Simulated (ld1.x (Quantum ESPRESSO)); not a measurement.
## What one change does to a pseudopotential (Bk (Z = 97), TM)

```json
{"Element": "Bk", "Generator": "ld1.x (Quantum ESPRESSO) 7.5", "Type": "norm-conserving Troullier–Martins (Kleinman–Bylander form)", "Functional": "PBE", "Relativity": "scalar-relativistic", "Frozen core": "[Rn]", "Valence charge": "11", "Reference configuration": "5f9 6d0 7s1.75 7p0.25", "Partial waves": "7s (bound): rc 2.50 bohr; 6d (bound, empty): rc 2.65 bohr; 5f (bound): rc 1.50 bohr; 7p (bound): rc 3.35 bohr", "Local potential": "the p channel", "Core correction": "none"}
```

All-electron outer shells of the reference configuration (PBE, scalar-relativistic, ld1.x):

```csv
shell,level (eV),outermost node (bohr),outermost maximum (bohr)
6s,-54.93,0.70,1.21
6p,-24.20,0.80,1.47
7s,-4.23,1.59,3.32
5f,-4.04,0.39,0.89
6d,-1.22,0.96,2.40
7p,-1.11,2.08,5.08
```

Change: wave 7p (bound): rc 3.35 bohr becomes 7p (bound): rc 4.98 bohr.

Cutoffs: the cutoffs (Ry, on a coarse ladder) from which the occupation-weighted sum of valence levels, in a spherical-Bessel basis at the reference potential, stays within 10 and 1 mRy of its value at 400 Ry; they do not see the model core or the augmentation charge, which bear on the density cutoff. Errors are all-electron minus pseudo energies relative to the spin-unpolarised reference configuration.

Q: How do hardness, ghosts and transferability respond?

A: The potential gets neither clearly harder nor softer (140 Ry and 160 Ry → 140 Ry and 180 Ry); the bound ghost in s disappears; of the 7 tests that both files solve, the error grows in 1 and shrinks in 4 by more than 15 % and 0.3 meV (median size 231.8 → 234.2 meV).

| quantity | base | changed |
| --- | --- | --- |
| cutoff, loose | 140 Ry | 140 Ry |
| cutoff, tight | 160 Ry | 180 Ry |
| bound ghosts | s | none |
| error for 5f9 6d0 7s2 7p0, meV [ΔE -0.77 eV] | +1.4 | +1.5 |
| error for 5f9 6d0 7s1 7p0, meV [ΔE 5.76 eV] | +14 | +22 |
| error for 5f9 6d0 7s0 7p0, meV [ΔE 17.94 eV] | +232 | +234 |
| error for 5f8 6d0 7s2 7p0, meV [ΔE 8.56 eV] | -1167 | -713 |
| error for 5f8 6d1 7s1 7p0, meV [ΔE 10.70 eV] | -822 | -656 |
| error for 5f9 6d0 7s1 7p1, meV [ΔE 2.42 eV] | +11 | +8.3 |
| error for 5f8 6d1 7s2 7p0, meV [ΔE 3.45 eV] | -730 | -568 |

Base: These tests converged, but a pseudo level misses the all-electron one widely, so the file describes the atom poorly there or has found another state: 5f8 6d0 7s2 7p0: 5f by 2.6 eV (a node warning on the way); 5f8 6d1 7s1 7p0: 5f by 2.1 eV; 5f8 6d1 7s2 7p0: 5f by 1.9 eV. A true bound ghost makes a file unfit for plane-wave use even where its test errors are small: the radial tests pick states by their node count and pass the ghost by.

Run times: of two timed runs behind this, the shorter took 2.5 s of wall time and the longer 3.7 s, on one thread (processor not recorded).
